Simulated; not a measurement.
# What each rung costs, and what it gives

The pair of F⁻ (SMILES [F-], atom 1) and C2H6O (SMILES COC, atoms 2–10), both closed shells, in one local arrangement (a lower one may exist), relaxed at PBE0-D4/def2-TZVPD:

```
10
angstrom
F 0.1278 1.6374 -3.1329
C -0.2424 -1.0334 1.1008
O -0.3419 -0.6889 -0.2366
C 0.1716 0.6110 -0.4967
H 0.8051 -1.0336 1.4509
H -0.6529 -2.0399 1.2332
H -0.8036 -0.3380 1.7497
H 1.2309 0.6556 -0.1927
H 0.0865 0.8781 -1.5810
H -0.3809 1.3518 0.1054
```

Interaction energies are counterpoise-corrected; the time is that of the whole pair.

Computed with an electronic-structure code (basis: as named in each row); correlated methods freeze the cores. B3LYP uses VWN-RPA correlation. Extrapolation: Hartree–Fock as exp(−7.88 √X), correlation as X^−2.97.

Times are rough, for one single point on 4 threads of a shared host (Arm Neoverse V1).

The estimate by CCSD(T) at an estimated basis limit (MP2 extrapolated from triple and quadruple zeta, plus CCSD(T) − MP2 in triple zeta) is -45.4 kJ/mol.

| method | basis | time (s) | interaction energy (kJ/mol) | method less estimate |
| --- | --- | --- | --- | --- |
| HF | STO-3G | under 1 | -35.2 | 10.2 |
| SPW92 | def2-SVP | under 1 | -75.9 | -30.6 |
| PBE-D4 | STO-3G | under 1 | -6.1 | 39.3 |
| B3LYP-D4 | 6-31G | under 1 | -64.3 | -18.9 |
| PBE-D4 | def2-SVP | under 1 | -58.5 | -13.2 |
| PBE0-D4 | def2-SVP | under 1 | -58.7 | -13.3 |
| PBE-D4 | def2-TZVPPD | 2 | -50.4 | -5.0 |
| revPBE-D4 | def2-TZVPPD | 2 | -46.8 | -1.4 |
| BLYP-D4 | def2-TZVPPD | 2 | -45.8 | -0.4 |
| PBE0-D4 | def2-TZVPPD | 2 | -49.3 | -3.9 |
| B3LYP-D4 | def2-TZVPPD | 3 | -46.6 | -1.3 |
| wB97M-V | def2-SVP | 3 | -52.6 | -7.3 |
| CCSD(T) | def2-SVP | 3 | -40.4 | 4.9 |
| HSE06-D4 | def2-TZVPPD | 3 | -49.3 | -3.9 |
| r2SCAN-D4 | def2-TZVPPD | 4 | -49.8 | -4.5 |
| B2PLYP | def2-TZVPPD | 6 | -42.0 | 3.3 |
| wB97X-V | def2-TZVPPD | 6 | -43.9 | 1.5 |
| wB97M-V | def2-TZVPPD | 8 | -45.3 | 0.1 |
| B97M-V | def2-TZVPPD | 8 | -48.1 | -2.7 |
| MP2 | def2-QZVPPD | 33 | -42.5 | 2.8 |
| CCSD(T) | def2-TZVPPD | 200 | -42.3 | 3.1 |

T1 diagnostic: at most 0.023.
